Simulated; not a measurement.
Consider the cleavage of the Al–Ge bond: `[CH3][AlH][GeH2][NH2]` + `[SiH3]N[SiH3]` → `[CH3][AlH][N]([SiH3])[SiH3]` + `[NH2][GeH3]`.

Isolated molecules relaxed with PBE0-D4/def2-TZVP; ΔE leaves out vibrations. CBS: MP2 limit from def2 TZ/QZ plus the TZ coupled-cluster correction, frozen cores. This one scheme is used for every species. DFT in def2-TZVPP. For Ge outer-core shells are correlated without core-valence functions, which leaves a few kJ/mol of doubt a bond. Scalar relativity is left out up to krypton. Each species was taken in one conformer, which may not be the lowest.

```tsv
level	ΔE (kcal/mol)	difference from CCSD(T)/CBS
r2SCAN-D4	-22.2	0.5
PBE0-D4	-20.2	2.5
ωB97X-V	-22.5	0.2
B2PLYP	-21.8	0.9
PBE	-17.4	5.3
r2SCAN	-21.8	0.9
HF/def2-TZVPP	-22.3	0.4
SCS-MP2/def2-QZVPP	-24.3	-1.6
HF/CBS(def2)	-22.8	-0.1
MP2/CBS(def2)	-24.4	-1.7
CCSD(T)/CBS	-22.7	0
```

Largest T1 diagnostic among the species: 0.011.

In def2-TZVPP, CCSD(T) changes the Hartree–Fock value by −0.8 kcal/mol (the triples alone add −0.4 kcal/mol) and MP2 changes it by −2.4 kcal/mol. From PBE to PBE0 (25 % exact exchange), in def2-TZVPP and without D4, ΔE moves by −1.4 kcal/mol. The D4 term adds −2.5 kcal/mol with B3LYP and −1.4 kcal/mol with PBE0; it sums over pairs of atoms, weighted by their polarisabilities, and B3LYP, whose exchange is more repulsive, gets the larger term.

CCSD(T)/CBS has its own doubt, a few kJ/mol and more with outer-core shells, so smaller differences from it don't rank the levels.

B3LYP here is the variant with VWN-RPA as its local correlation; programs differ in this.

Wall-clock times of runs on species here (7 to 15 atoms): PBE0-D4/def2-TZVPP single point (4 runs), 1.4 to 4.3 s each on 2 to 4 threads, plus one NVIDIA H100 GPU for one of the runs; PBE0-D4/def2-TZVP vibrational analysis (3 runs), 38 s to 3 min each on 2 to 4 threads. They ran on AMD EPYC 7R13 or Arm Neoverse V2 (where recorded). Some hosts and some GPUs were shared with other jobs. The program was a development build.
